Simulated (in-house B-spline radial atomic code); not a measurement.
Orbital energies and mean radii along the 116-electron series, configuration [Rn] 5f14 6d10 7s2 7p4. The effective charge is n√(-2ε), a non-relativistic measure. Computed with a radial B-spline atomic code at the basis-set limit: non-relativistic Hartree-Fock, average of the configuration, point nuclei.

For ions that NIST doesn't list, the configuration is carried over from the isoelectronic series.

This level leaves out relativity, spin-orbit splitting included, which matters for heavy ions.

| ion | Z | energy of 7s (Eh) | mean radius of 7s (bohr) | energy of 6p (Eh) | mean radius of 6p (bohr) | energy of 5d (Eh) | mean radius of 5d (bohr) | effective charge of 7s |
| --- | --- | --- | --- | --- | --- | --- | --- | --- |
| Lv | 116 | -0.58887 | 2.6631 | -3.7218 | 1.1407 | -14.773 | 0.55849 | 7.5966 |
| Ts+ | 117 | -0.93457 | 2.4648 | -4.3356 | 1.1118 | -15.899 | 0.54948 | 9.5702 |
| Og2+ | 118 | -1.3244 | 2.3073 | -5.0091 | 1.0845 | -17.1 | 0.54075 | 11.392 |

Time and hardware: 3 timed runs behind this took 0.13 to 0.14 s of wall time each, on one thread (processor not recorded).
